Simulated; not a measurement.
Ideal-gas functions of CH$_{4}$BNOSi, SMILES `OB1C=N[SiH2]1` at 400 K and 1 bar, from a frequency run at PBE0-D4/def2-TZVP.

Molar mass 84.95 g/mol, point group Cs (symmetry number 1), electronic degeneracy 1, moments of inertia 67.615, 148.468, 210.273 u Å². Harmonic wavenumbers (cm⁻¹, unscaled): 86, 294, 332, 515, 546, 601, 633, 665, 713, 796, 901, 944, 959, 1126, 1297, 1463, 1577, 2201, 2206, 3038, 3870.

Use S(trans) = R[1.5 ln M + 2.5 ln T − 1.1517]; rotational temperatures θ = 24.2544 K / I; S(rot) = R[ln(√π/σ · √(T³/θAθBθC)) + 1.5]; for each mode x = 1.438777 ν̃/T, S = R[x/(eˣ − 1) − ln(1 − e⁻ˣ)] and H = RT x/(eˣ − 1); 1 cm⁻¹ = 0.0119627 kJ/mol; R = 8.31446 J/(mol·K).

Question: By hand: the entropy, in J/(mol·K).

Answer: Translation 170.4. Rotation: θ = 0.3587, 0.1634, 0.1153 K, giving 112.7. Vibration, mode by mode: 18.10, 8.23, 7.32, 4.28, 3.92, 3.36, 3.06, 2.80, 2.44, 1.93, 1.43, 1.26, 1.21, 0.74, 0.45, 0.27, 0.19, 0.03, 0.03, 0.00, 0.00, in all 61.1. Electronic 0.0. Sum 344.2 J/(mol·K).

Question: By hand: H − E and G − E in kJ/mol, counted from the electronic energy.

Answer: Zero-point energy ½ × 24763 × 0.0119627 = 148.1; thermal vibration 14.3; translation, rotation and pV give 4 RT = 13.3. H − E = 175.7 kJ/mol, and G − E = 175.7 − 400 × 344.2/1000 = 38.0 kJ/mol.

Vibration gives 18 % of the entropy, 18.1 J/(mol·K) of it from the mode under 150 cm⁻¹: soft modes count most, and the harmonic formula is weakest for them. The sum counts one conformer and one mirror image; others add a mixing term.

Wall-clock times of runs on this molecule (9 atoms): PBE0-D4/def2-TZVP relaxation, 71 s; PBE0-D4/def2-TZVP vibrational analysis, 3.4 min. They ran on 2 threads of Arm Neoverse V1. The hosts were shared, so the times are rough. The program was a development build.
